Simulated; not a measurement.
Al(CNMe)H3 (C2H6AlN) was relaxed with r2SCAN-D4 (def2-SVP) in these states: charge +1 doublet, neutral singlet. The geometries follow in no particular order.

A:

Cartesian coordinates in Å:
```
Al -0.614 1.268 1.838
C -0.154 0.096 0.223
N 0.091 -0.576 -0.689
C 0.384 -1.398 -1.801
H 1.317 -1.946 -1.605
H 0.495 -0.765 -2.694
H -0.445 -2.107 -1.944
H -1.574 2.430 1.348
H 0.691 2.510 2.173
H -0.190 0.488 3.151
```

B:

```xyz
10

Al   -0.174    1.307    2.042
C    -0.025    0.185    0.292
N     0.057   -0.443   -0.688
C     0.160   -1.199   -1.874
H    -0.590   -2.003   -1.865
H     1.165   -1.640   -1.945
H    -0.014   -0.548   -2.743
H     0.988    2.379    1.761
H     0.128    0.153    3.117
H    -1.693    1.808    1.901
```

Task: Judge from the bond lengths which geometry belongs to which state (an estimate).

Result: A is the charge +1 doublet (Al1–H9 1.832 Å, Al1–C2 2.048 Å, Al1–H10 1.585 Å); B is the neutral singlet (Al1–H9 1.606 Å, Al1–C2 2.084 Å, Al1–H10 1.606 Å).

Cost: of two timed runs behind this (r2SCAN-D4/def2-SVP relaxation; inputs of 10 atoms), the shorter took 12 s of wall time and the longer 20 s, on 4 threads of Arm Neoverse V1. The hosts were shared with other jobs. The program was a development build.
